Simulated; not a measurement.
Exchange energies: the exact (Fock) value of the Kohn-Sham orbitals and density-functional approximations, as 100 (|E| - |E exact|)/|E exact|, negative where the magnitude is too small. Species: In34+ [Ne] 3s2 3p3; Ge4+ [Ar] 3d10; Am [Rn] 5f7 7s2; B4+ 1s1. Calculated with a radial shooting solver on a logarithmic mesh with Libxc functionals: non-relativistic Kohn-Sham, r2SCAN, spin-polarised, spherical densities, point nucleus; meta-GGA in the generalised Kohn-Sham scheme. Every spin shell is full or empty, so the densities are truly spherical. Functionals are evaluated on that one density, not self-consistently.

functional          In34+      Ge4+        Am       B4+
exact (hartree)  -94.2036  -76.3985  -454.834  -1.56052
LDA                 -7.02     -5.82     -3.52    -14.21
PBEsol              -3.09     -2.60     -1.68     -6.31
revPBE              -0.13     -0.16     -0.26     -0.59
RPBE                -0.02     -0.08     -0.23     -0.37
PW91                -0.06     +0.04     +0.04     -1.76
PW86                +0.30     +0.13     -0.45     -0.32
AM05                -6.18     -5.28     -3.36    -11.00
SOGGA               -3.13     -2.63     -1.69     -6.53
B86b                +0.09     +0.11     -0.02     -1.11
G96                 +0.29     +0.37     +0.47     -0.38
EV93                +0.76     +0.22     -0.55     +3.74
SCAN                +0.23     +0.26     +0.01     +0.02
r2SCAN              -0.09     +0.02     -0.22     +0.02

Run times: 4 timed runs behind this took 0.08 to 1.2 s of wall time each, on one thread (processor not recorded).
